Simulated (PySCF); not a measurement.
## Assignment exercise: C₆H₇P₃

Numbering as in the mapped SMILES `[CH2:1]=[CH:2][c:3]1[p:4][cH:5][p:6][c:7]([CH3:8])[p:9]1`; H(Xn) means a hydrogen on atom n. Ha(C1) is cis to C3; Hb(C1) is trans to C3.

One computed conformer, non-relativistic, fast rotation and ring inversion assumed for equivalent nuclei, in vacuum. GFN2-xTB geometry; GIAO PBE0/pcSseg-1 shieldings; PySCF 2.14.

Chemical shifts δ = σref − σ; 13C (σref 186.93) and 1H (σref 31.72) vs TMS, all at this level.

Q: Assign these signals to the numbered atoms. 13C{1H} NMR (computed): δ 214.7, 208.4, 189.2, 151.3, 119.9, 31.7.

A: 
| δ (ppm) | atoms | environment | reason |
| --- | --- | --- | --- |
| 214.7 | C7 | substituted aromatic carbon | – |
| 208.4 | C3 | substituted aromatic carbon | – |
| 189.2 | C5 | aromatic CH | – |
| 151.3 | C2 | alkene CH | as expected for a trigonal carbon in a double bond |
| 119.9 | C1 | terminal =CH2 carbon | the olefinic region |
| 31.7 | C8 | methyl carbon on an aromatic ring | a saturated carbon with 1 carbon neighbour and no heteroatom attached |

Q: Assign these signals to the numbered atoms. 1H NMR (400 MHz, computed): δ 10.95 (m, 1H), 7.85 (m, 1H), 7.67 (m, 1H), 5.73 (m, 1H), 3.44 (m, 3H).

A: 
| δ (ppm) | atoms | environment | reason |
| --- | --- | --- | --- |
| 10.95 | H(C5) | hydrogen on an aromatic CH | the ring current deshields protons in the ring plane |
| 7.85 | Ha(C1) | hydrogen on a terminal =CH2 carbon | a vinylic proton, deshielded by the sp2 carbon and the C=C anisotropy |
| 7.67 | H(C2) | hydrogen on an alkene CH | olefinic region |
| 5.73 | Hb(C1) | hydrogen on a terminal =CH2 carbon | attached to an sp2 carbon and in the plane of the double bond |
| 3.44 | H(C8) | hydrogen on a methyl carbon on an aromatic ring | – |

Splittings by 31P in the carbon and heteronuclear signals aren't shown, as no couplings were computed. Shifts are as computed. Against solution values, carbons near 30 ppm lie about +3 ppm off and those near 130 ppm about +5 ppm. Of 1211 compounds with measured shifts, 218 miss one by over three times the rms of a fit or turn the order of signals round; such compounds aren't used in these exercises. No couplings were computed; multiplicities are counted from neighbouring protons, with m where these are inequivalent, close in shift, in a saturated or five-membered ring or joined by F or P, and br s for small geminal =CH2 splittings.

Time and hardware: the PBE0/pcSseg-1 NMR shielding run behind this (16 atoms in its input) took 50 s of wall time on one thread of Arm Neoverse V1, with a peak memory of 0.95 GiB. The host was shared with other jobs, which can slow a run.
